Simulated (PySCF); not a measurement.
## Deprotonation enthalpy (ΔH): calculation against experiment

Computed at ωB97X-D3(BJ)/ma-def2-SVP // PBE0-D3(BJ)/ma-def2-SVP with PySCF (density fitting, grid level 2). The prefix ma- adds one diffuse s and one diffuse p function on all atoms but H. Zero-point and thermal terms (298.15 K, 1 bar) come from unscaled GFN2-xTB harmonic frequencies, with soft modes damped to free rotors in the entropy. These were taken at the GFN2-xTB minima.

```
                                                            molecule  computed / kJ/mol  measured / kJ/mol  difference
                                          N#CC(C#N)c1ccccc1 (C9H6N2)               1336               1341          -5
3-(trifluoromethyl)benzoic acid, O=C(O)c1cccc(C(F)(F)F)c1 (C8H5F3O2)               1395               1390           5
                                          O=C(O)c1cccc(O)c1 (C7H6O3)               1417               1417           0
                          p-anisic acid, COc1ccc(C(=O)O)cc1 (C8H8O3)               1433               1426           7
                                  OCC(F)(F)C(F)(F)C(F)(F)F (C4H3F7O)               1493               1465          29
                    4'-aminoacetophenone, CC(=O)c1ccc(N)cc1 (C8H9NO)               1490               1470          20
   4-(trifluoromethyl)benzyl alcohol, OCc1ccc(C(F)(F)F)cc1 (C8H7F3O)               1511               1512           0
              4-methylbenzotrifluoride, Cc1ccc(C(F)(F)F)cc1 (C8H7F3)               1547               1536          11
              3-methylbenzotrifluoride, Cc1cccc(C(F)(F)F)c1 (C8H7F3)               1569               1544          25
1,4-bis(trifluoromethyl)benzene, FC(F)(F)c1ccc(C(F)(F)F)cc1 (C8H4F6)               1581               1570          11
                         alpha-methylstyrene, C=C(C)c1ccccc1 (C9H10)               1614               1613           1
```

Measured values: NIST Chemistry WebBook, evaluated or the median of agreeing entries. Evaluated proton affinities, basicities and acidities carry uncertainties of about 8 kJ/mol, some more. Mean signed difference 9.4 kJ/mol, mean absolute 10.3 kJ/mol, over these rows.

2,2,3,3,4,4,4-heptafluoro-1-butanol, 3-methylbenzotrifluoride: the gap is larger than usual, and may come from another state, site, conformer or species, from the functional or basis, or from an outlying measurement.

Question: What do calculation and experiment give for 3-fluoroanisole, `COc1cccc(F)c1` (C7H7FO)?

Answer: Computed 1595 kJ/mol, measured 1589 kJ/mol.

Differences come from unrounded values, so a last digit can differ from that of the printed terms.

Time and hardware: 12 timed runs behind this (inputs of 15 to 19 atoms) took 5.9 to 82 min of wall time each (median 18 min), on one thread of various AMD EPYC, Arm Neoverse and Intel Xeon processors. The hosts were shared with other jobs, which can slow a run.
